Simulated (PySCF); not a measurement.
Precursor series Ti CH3-SH. Isolated molecules, 0 K electronic values unless said otherwise. One relaxed conformer stands for each flexible species; it need not be the lowest.

The HOMO from two functionals at the same geometries (BP86-D3(BJ)/def2-SVP), both in PySCF: PBE-D3(BJ)/def2-TZVP and TPSSh-D3(BJ)/def2-TZVP. 

```csv
species,TPSSh-D3(BJ)/def2-TZVP (eV)
0 of 4 CH3 replaced by SH ([Ti(CH3)4]),-6.78
1 of 4 CH3 replaced by SH ([Ti(CH3)3(SH)]),-6.87
2 of 4 CH3 replaced by SH ([Ti(CH3)2(SH)2]),-7.02
3 of 4 CH3 replaced by SH ([Ti(CH3)(SH)3]),-7.17
4 of 4 CH3 replaced by SH ([Ti(SH)4]),-7.22
```

Question: What does PBE-D3(BJ)/def2-TZVP give for each?

Answer: 
- 0 of 4 CH3 replaced by SH ([Ti(CH3)4]): -6.14
- 1 of 4 CH3 replaced by SH ([Ti(CH3)3(SH)]): -6.31
- 2 of 4 CH3 replaced by SH ([Ti(CH3)2(SH)2]): -6.47
- 3 of 4 CH3 replaced by SH ([Ti(CH3)(SH)3]): -6.60
- 4 of 4 CH3 replaced by SH ([Ti(SH)4]): -6.66
Over these rows, drawn at random from the members with no instability flagged (it was tested for open shells, ions and some series alone), PBE minus TPSSh-D3(BJ): mean +0.57 eV, from +0.56 eV to +0.64 eV.
